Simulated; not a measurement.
Start from `CCCCN` and change one atom or group to get `CCCCBr`.

PBE0-D4/def2-TZVP geometries, multiplicity 1. Each molecule was computed in one conformer, which needn't be the lowest.

Scalar relativity is left out up to krypton. Spin–orbit coupling is left out; it splits and shifts lone-pair levels of the heavy atoms by tenths of an eV.

```
                                        property  `CCCCN`
size of the dipole moment (B3LYP/def2-TZVPP) / D     1.24
            HOMO–LUMO gap (PBE0/def2-TZVPP) / eV     7.83
               LUMO energy (PBE/def2-TZVPP) / eV     0.23
             LUMO energy (B3LYP/def2-TZVPP) / eV     0.69
             HOMO–LUMO gap (PBE/def2-TZVPP) / eV     5.53
               HOMO energy (PBE/def2-TZVPP) / eV    -5.30
```

Task: Give the same properties after the change, and the shifts. (Best estimate.)

Result: Computed: 
| property | `CCCCBr` | shift |
| --- | --- | --- |
| size of the dipole moment (B3LYP/def2-TZVPP) / D | 2.09 | 0.85 |
| HOMO–LUMO gap (PBE0/def2-TZVPP) / eV | 7.97 | 0.14 |
| LUMO energy (PBE/def2-TZVPP) / eV | -0.83 | -1.06 |
| LUMO energy (B3LYP/def2-TZVPP) / eV | -0.08 | -0.77 |
| HOMO–LUMO gap (PBE/def2-TZVPP) / eV | 5.63 | 0.10 |
| HOMO energy (PBE/def2-TZVPP) / eV | -6.47 | -1.17 |

With PBE0 the HOMO falls by 0.97 eV and the LUMO falls by 0.83 eV, so the gap widens by about 0.14 eV. PBE moves the HOMO by -1.17 eV and ωB97M-V by -0.82 eV. Dipoles are sizes alone; their direction can turn.

B3LYP here is the variant with VWN-RPA as its local correlation; programs differ in this.

Positive LUMOs are unbound, so they and the gaps depend on the basis.

Wall-clock times of runs on species here (14 to 16 atoms): PBE0-D4/def2-TZVPP single point (2 runs), 1.9 to 4.6 s each on 2 to 4 threads, plus one NVIDIA H100 GPU for one of the runs; PBE0-D4/def2-TZVP vibrational analysis, 2.3 min on one NVIDIA H100 GPU, with 2 threads. They ran on AMD EPYC 7R13 or Intel Xeon 6975P-C. The hosts and some GPUs were shared, and the program was a development build.
